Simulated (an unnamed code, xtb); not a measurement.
One start relaxed at several levels (xtb for GFN2-xTB, else the unnamed code in def2-TZVP with def2 ECPs; the unnamed code runs restricted): TaO2Cl, start shape: trigonal planar.

```xyz
4

Ta    -0.1290     0.0786    -0.0169
O     -0.2433     1.6727    -1.4801
O     -1.8538    -0.3951     1.2062
Cl     2.2262    -1.3561     0.2906
```
Charge 0, spin multiplicity 1.

The start has about C2v symmetry, which a relaxation tends to keep; saddle points are then followed down their imaginary modes, and whether a run stops on one can hang on numerical noise. Bonds are judged by distance (1.2 times the sum of covalent radii, 1.32 for bridging hydrogen, 1.5 where pieces are held stiffly; atoms across a flat four-ring of two O, N, S or halogen bridges, and doubly bridged s-block atoms, are not joined).

| level | first stationary point | lowering from it (kcal/mol) | final structure | point group | Cl–Ta bonds (Å) | O–Ta bonds (Å) | lowest mode (cm⁻¹) | rough cost (core-s, shared machine) |
|---|---|---|---|---|---|---|---|---|
| GFN2-xTB | first-order saddle, 114i cm⁻¹ | 5.1 | same bonds, pyramidal, angles summing to 322° | Cs | 2.255 | 1.738 | 139 | - |
| PBE-D3(BJ) | ___ | ___ | same bonds, pyramidal, angles summing to 322° | Cs | ___ | ___ | ___ | 100 |

Problem. Estimate the withheld PBE-D3(BJ) entries.

Solution. 
- PBE-D3(BJ), first stationary point: first-order saddle, 135i cm⁻¹
- PBE-D3(BJ), lowering from it (kcal/mol): 8.3
- PBE-D3(BJ), Cl–Ta bonds (Å): 2.319
- PBE-D3(BJ), O–Ta bonds (Å): 1.745
- PBE-D3(BJ), lowest mode (cm⁻¹): 164

Spin–orbit coupling is left out, which matters for heavy atoms.
